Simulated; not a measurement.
Reactions of CH4ClFOSn, SMILES `[CH3][Sn]([OH])([F])[Cl]`.

Calculated with an electronic-structure code (gas phase, PBE0-D4/def2-TZVP geometries, no zero-point term in ΔE). CBS: MP2 limit from def2 TZ/QZ plus the TZ coupled-cluster correction, frozen cores. Functionals use def2-TZVPP. Elements past krypton have def2 core potentials. For Br, Mo, Se, Sn, Ti, W outer-core shells are correlated without core-valence functions, which leaves a few kJ/mol of doubt a bond. Scalar relativity is left out up to krypton. One conformer a species, not always the lowest.

```tsv
reaction	B2PLYP (kcal/mol)	ωB97X-V (kcal/mol)	CCSD(T)/CBS(def2) (kcal/mol)
`[CH3][Sn]([OH])([F])[Cl]` + `CN(C)[Si]Br` → `[OH][Sn]([F])([Cl])[Br]` + `C[Si]N(C)C`	15.7	14.5	15.1
`[CH3][Sn]([OH])([F])[Cl]` + `N=C(N)O` → `[CH3][Sn]([OH])([OH])[F]` + `N=C(N)Cl`	18.7	20.4	18.6
`[CH3][Sn]([OH])([F])[Cl]` + `[F][Ti]([F])([Cl])[SeH]` → `[CH3][Sn]([F])([F])[Cl]` + `[OH][Ti]([F])([Cl])[SeH]`	1.8	1.9	0.8
`[CH3][Sn]([OH])([F])[Cl]` + `[CH3][Mo](=[O])(=[S])[Cl]` → `[CH3][Sn]([CH3])([F])[Cl]` + `[O]=[Mo]([OH])(=[S])[Cl]`	-16.1	-16.1	-14.2
`[CH3][Sn]([OH])([F])[Cl]` + `[NH]=[W](=[NH])([OH])[F]` → `[OH][Sn]([OH])([F])[Cl]` + `[CH3][W](=[NH])(=[NH])[F]`	21.6	21.8	19.9
`[CH3][Sn]([OH])([F])[Cl]` + `[OH][Mo]([OH])([F])([F])([F])[Cl]` → `[CH3][Sn]([OH])([Cl])[Cl]` + `[OH][Mo]([OH])([F])([F])([F])[F]`	-12.3	-15.6	-12.1
```

Largest T1 diagnostic: 0.025, for `[OH][Mo]([OH])([F])([F])([F])[Cl]`, so its coupled-cluster energy is less sure.

Wall times of runs on species here (6 to 14 atoms): PBE0-D4/def2-TZVPP single point (19 runs), 1.8 to 11 s each on 2 to 4 threads, plus one NVIDIA H100 GPU for 2 of the runs; CCSD(T)/def2-TZVPP single point (19 runs), 3.1 s to 6 min each on 2 to 4 threads, plus one NVIDIA H100 GPU for 5 of the runs. They ran on various AMD EPYC, Arm Neoverse and Intel Xeon processors (where recorded). Some hosts and some GPUs were shared with other jobs. The program was a development build.
